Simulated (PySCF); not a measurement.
Species: trimethyl phosphate, C₃H₉O₄P.
Numbering: `[CH3:1][O:2][P:3](=[O:4])([O:5][CH3:6])[O:7][CH3:8]` (hydrogens: H9, H10, H11 on C1; H12, H13, H14 on C6; H15, H16, H17 on C8)

Method: PBE0-D3(BJ)/def2-SVP geometry optimisation, gas phase in PySCF 2.14.0.

(1) What internal coordinates does the optimisation give?

Results:

(1) 
```json
{"bond": "C1–O2, O5–C6, O7–C8", "length (Å)": "1.418"}
{"bond": "O2–P3, P3–O5, P3–O7", "length (Å)": "1.600"}
{"bond": "P3=O4", "length (Å)": "1.479"}
{"bond": "C1–H9 and 8 like bonds", "length (Å)": "1.100"}
```

Bonds in one row agree within 0.01 Å and their mean is given. A selection of angles:
```json
{"angle": "C1–O2–P3", "degrees": "119.2"}
{"angle": "O2–P3–O4", "degrees": "116.0"}
{"angle": "O2–P3–O5", "degrees": "102.0"}
```

Torsions: C1–O2–P3–O4 -42° (synclinal); O2–P3–O5–C6 81° (synclinal); O2–P3–O7–C8 -170° (antiperiplanar). The mirror-image conformer, all signs reversed, is as good.

All 3 C–O bonds measure 1.418 Å. P3 (phosphoryl phosphorus) is distorted tetrahedral (angles from 101.9° to 116.4°). The 4 O–P bonds span 1.479 Å (P3=O4, drawn double) to 1.601 Å (O2–P3, drawn single), a spread of 0.122 Å. Of the pairs four or more bonds apart, O4···H10 is among the closest relative to their van der Waals radii: 2.64 Å, 97 % of the sum of Bondi's values.

Point group: near C3, missed by 0.09 Å at most; the miss may be what the optimiser left on a soft mode. No frequency check. The numbers are those of one conformer.

Run time: the PBE0-D3(BJ)/def2-SVP geometry optimisation behind this (17 atoms in its input) took 1.7 min on one thread of Arm Neoverse V1, with a peak memory of 0.65 GiB. The host was shared with other jobs.
